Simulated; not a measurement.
Ionisation ladder of polonium, from Po I to Po XXII. Each ion is in the ground configuration listed by NIST, and IE = E(next ion) - E(this ion). All-electron calculation, scalar-relativistic Kohn-Sham, PBE, spin-polarised, spherical densities, finite nucleus; open shells are filled with parallel spins first (spin-orbit coupling, left out, can overturn this in heavy ions); Fermi nuclear charge, rms radius 5.5628 fm. Program: a radial shooting solver on a logarithmic mesh with Libxc functionals.

\begin{tabular}{lrrrrrrr}
species & configuration & IE, Delta-SCF (eV) & -e(HOMO) (eV) & HOMO & IE, NIST (eV) & kind & error (eV) \\ \hline
Po I & [Hg] 6p4 & 8.219 & 4.921 & 6p down & 8.418 & exp. & -0.199 \\
Po II & [Hg] 6p3 & 17.762 & 13.774 & 6p up & 19 & semi-emp. & -1.538 \\
Po III & [Hg] 6p2 & 26.099 & 21.862 & 6p up & 27 & semi-emp. & -1.201 \\
Po IV & [Hg] 6p1 & 34.838 & 30.427 & 6p up & 36 & theory & -1.162 \\
Po V & [Hg] & 59.359 & 53.828 & 6s & 57 & theory & +2.359 \\
Po VI & [Xe] 4f14 5d10 6s1 & 71.845 & 66.101 & 6s up & 69 & theory & +2.745 \\
Po VII & [Xe] 4f14 5d10 & 110.24 & 101.22 & 5d & 108 & theory & +2.2 \\
Po VIII & [Xe] 4f14 5d9 & 128.75 & 119.45 & 5d down & 125 & theory & +3.8 \\
Po IX & [Xe] 4f14 5d8 & 147.81 & 138.26 & 5d down & 146 & theory & +1.7 \\
Po X & [Xe] 4f14 5d7 & 167.35 & 157.58 & 5d down & 166 & theory & +1.4 \\
Po XI & [Xe] 4f14 5d6 & 187.30 & 177.34 & 5d down & 186 & theory & +1.3 \\
Po XII & [Xe] 4f14 5d5 & 213.86 & 203.34 & 5d up & 209 & theory & +4.9 \\
Po XIII & [Xe] 4f14 5d4 & 235.38 & 224.66 & 5d up & 235 & theory & +0.4 \\
Po XIV & [Xe] 4f14 5d3 & 257.30 & 246.40 & 5d up & 257 & theory & +0.3 \\
Po XV & [Xe] 4f14 5d2 & 279.57 & 268.51 & 5d up & 281 & theory & -1.4 \\
Po XVI & [Xe] 4f14 5d1 & 302.13 & 290.94 & 5d up & 304 & theory & -1.9 \\
Po XVII & [Xe] 4f14 & 413.26 & 400.69 & 5p & 416 & theory & -2.7 \\
Po XVIII & [Kr] 4d10 4f14 5s2 5p5 & 439.03 & 426.42 & 5p down & 444 & theory & -5.0 \\
Po XIX & [Kr] 4d10 4f14 5s2 5p4 & 464.88 & 452.25 & 5p down & 473 & theory & -8.1 \\
Po XX & [Kr] 4d10 4f14 5s2 5p3 & 497.37 & 484.29 & 5p up & 502 & theory & -4.6 \\
Po XXI & [Kr] 4d10 4f14 5s2 5p2 & 524.24 & 511.14 & 5p up & 560 & theory & -35.8 \\
Po XXII & [Kr] 4d10 4f14 5s2 5p1 & 551.16 & 538.04 & 5p up & 590 & theory & -38.8 \\
\end{tabular}

Reference values: NIST Atomic Spectra Database (exp. = measured, semi-emp. = semi-empirical, theory = theoretical value adopted there). Errors are taken from the NIST values before rounding. The ionisation energy per charge of the ion left behind rises most, in proportion, at Po V ([Hg]), from 8.709 to 11.872 eV. Against the entries that are not theoretical the mean signed error is -4.9 % and the largest -8.0 %. Open shells are spherical and high-spin; term and fine-structure splittings are not resolved. Spin-orbit splitting is averaged out at the scalar-relativistic level.

Cost: 23 timed runs behind this needed 0.25 to 0.33 s of wall time each (median 0.28 s), on one thread (processor not recorded).
